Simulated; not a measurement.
Ionisation ladder of magnesium, from Mg to Mg11+. Each ion is in the ground configuration listed by NIST, and IE = E(next ion) - E(this ion), with E = 0 for the bare nucleus. Calculated with a radial shooting solver on a logarithmic mesh with Libxc functionals: scalar-relativistic Kohn-Sham, r2SCAN, spin-polarised, spherical densities, finite nucleus; open shells are filled with parallel spins first; meta-GGA in the generalised Kohn-Sham scheme; Fermi nuclear charge, rms radius 3.057 fm.

species  configuration  E (hartree)  IE, Delta-SCF (eV)  -e(HOMO) (eV)     HOMO  <r> HOMO (bohr)  IE, NIST (eV)       kind  error (eV)
Mg            [Ne] 3s2   -200.37071               7.380          4.818       3s             3.18          7.646       exp.      -0.267
Mg+           [Ne] 3s1   -200.09952              15.047         12.072    3s up             2.78         15.035       exp.      +0.012
Mg2+              [Ne]   -199.54656              81.521         68.001       2p            0.681         80.144       exp.      +1.377
Mg3+      [He] 2s2 2p5   -196.55071              109.94         95.426  2p down            0.646         109.27  semi-emp.        +0.7
Mg4+      [He] 2s2 2p4   -192.51066              139.68         124.69  2p down            0.616         141.33  semi-emp.        -1.6
Mg5+      [He] 2s2 2p3   -187.37734              189.22         170.97    2p up            0.568          186.8  semi-emp.        +2.5
Mg6+      [He] 2s2 2p2   -180.42374              226.80         207.78    2p up            0.544          225.0  semi-emp.        +1.8
Mg7+      [He] 2s2 2p1   -172.08883              265.21         245.99    2p up            0.524         265.92  semi-emp.        -0.7
Mg8+          [He] 2s2   -162.34245              324.68         310.50       2s            0.573         327.99  semi-emp.        -3.3
Mg9+          [He] 2s1   -150.41062              367.13         352.67    2s up            0.558         367.49     theory        -0.4
Mg10+             [He]   -136.91877              1762.7         1698.1       1s            0.129         1761.8     theory        +0.9
Mg11+              1s1    -72.13997              1963.0         1895.4    1s up            0.125         1962.7     theory        +0.4

Reference values: NIST Atomic Spectra Database (exp. = measured, semi-emp. = semi-empirical, theory = theoretical value adopted there). The ionisation energy per charge of the ion left behind rises most, in proportion, at Mg10+ ([He]), from 36.713 to 160.25 eV. Against the entries that are not theoretical the mean signed error is -0.2 % and the largest -3.5 %. Open shells are spherical and high-spin; term and fine-structure splittings are not resolved.

Cost: 12 timed runs behind this took 0.03 to 0.12 s of wall time each (median 0.07 s), on one thread (processor not recorded).
